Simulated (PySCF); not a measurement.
Positional isomers: propene cyano+silyl. Isolated molecules, 0 K electronic values unless said otherwise. One relaxed conformer stands for each flexible species; it need not be the lowest. Strings in code marks are SMILES. All members: neutral, multiplicity 1. Level: B3LYP-D3(BJ)/def2-TZVP (PySCF), beside PBE-D3(BJ)/def2-TZVP // B3LYP-D3(BJ)/def2-TZVP (PySCF) at the same geometries. B3LYP has the VWN-RPA correlation part, as in Gaussian.  Orbital energies are measured against the vacuum level.

```json
[
 {"species": "`C/C([SiH3])=C\\C#N`", "LUMO, PBE (eV)": "-2.68", "LUMO, B3LYP-D3(BJ) (eV)": "-1.95"},
 {"species": "`C/C([SiH3])=C/C#N`", "LUMO, PBE (eV)": "-2.63", "LUMO, B3LYP-D3(BJ) (eV)": "-1.90"},
 {"species": "`C/C(C#N)=C/[SiH3]`", "LUMO, PBE (eV)": "-2.63", "LUMO, B3LYP-D3(BJ) (eV)": "-1.90"},
 {"species": "`C/C=C(/[SiH3])C#N`", "LUMO, PBE (eV)": "-2.50", "LUMO, B3LYP-D3(BJ) (eV)": "-1.76"},
 {"species": "`C=C(C#N)C[SiH3]` (C–C–C–Si torsion 102°)", "LUMO, PBE (eV)": "-2.43", "LUMO, B3LYP-D3(BJ) (eV)": "withheld"},
 {"species": "`N#C/C=C/C[SiH3]` (C–C–C–Si torsion 103°)", "LUMO, PBE (eV)": "-2.38", "LUMO, B3LYP-D3(BJ) (eV)": "-1.65"},
 {"species": "`N#CC/C=C\\[SiH3]` (C–C–C–C torsion 124°)", "LUMO, PBE (eV)": "-1.96", "LUMO, B3LYP-D3(BJ) (eV)": "-1.17"},
 {"species": "`N#CC/C=C/[SiH3]` (C–C–C–C torsion 125°)", "LUMO, PBE (eV)": "-1.92", "LUMO, B3LYP-D3(BJ) (eV)": "-1.12"}
]
```

Problem. Fit y = a + b·x, y being the LUMO at the first level, to the 7 complete rows by least squares, with x = the PBE value in eV. Give a, b and the rms residual, and predict the withheld value.

Solution. Means of the 7 rows: x̄ = -2.3857, ȳ = -1.6357 eV. Σ(x − x̄)² = 0.61717 and Σ(x − x̄)(y − ȳ) = 0.67417, so b = 1.092 and a = ȳ − b·x̄ = 0.969 eV. The rms residual is 0.009 eV. At x = -2.43 the line gives -1.68 eV. The run for `C=C(C#N)C[SiH3]` (C–C–C–Si torsion 102°) gave -1.70 eV, so the line is off by 0.02 eV, more than twice the rms residual.

Codes: PySCF.
